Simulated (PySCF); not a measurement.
Geometry:
| atom | x (Å) | y (Å) | z (Å) |
| --- | --- | --- | --- |
| Hg1 | 0.003 | -0.001 | 0.000 |
| Si2 | 0.000 | -0.019 | 2.508 |
| H3 | 0.910 | -1.084 | 3.041 |
| H4 | -1.375 | -0.281 | 3.042 |
| H5 | 0.463 | 1.296 | 3.056 |
| Si6 | 0.001 | 0.019 | -2.508 |
| H7 | 1.346 | 0.402 | -3.047 |
| H8 | -1.001 | 1.000 | -3.036 |
| H9 | -0.347 | -1.332 | -3.056 |

Geometry: PBE0-D3(BJ)/def2-SVP; GIAO absolute shieldings from PySCF, gas phase, scalar relativity only through the core potential, averaged over equivalent atoms.

At KT2/pcSseg-1 (def2-TZVP on Hg) (121 basis functions, 13 s wall time on 1 thread of an Arm Neoverse V1, shared host):
```csv
atoms,σ (ppm)
Si2/Si6,478.5
H3/H4/H5/H7/H8/H9,27.87
```

Q: What do these become at PBE0/pcSseg-1 (def2-TZVP on Hg)?

A: 
```tsv
atoms	σ at PBE0/pcSseg-1 (def2-TZVP on Hg)	change
Si2/Si6	469.2	-9.3
H3/H4/H5/H7/H8/H9	27.98	+0.11
```

The largest change is at Si2/Si6 (silicon bonded to Hg, 3 H). Cost: 121 basis functions, 7.9 s wall time on 1 thread of an Arm Neoverse V1, shared host.

Hg is described by an effective core potential, so it has no shielding of its own here; spin–orbit effects on the atoms bonded to it, which can be large, are absent, and the values of these neighbours are rough.
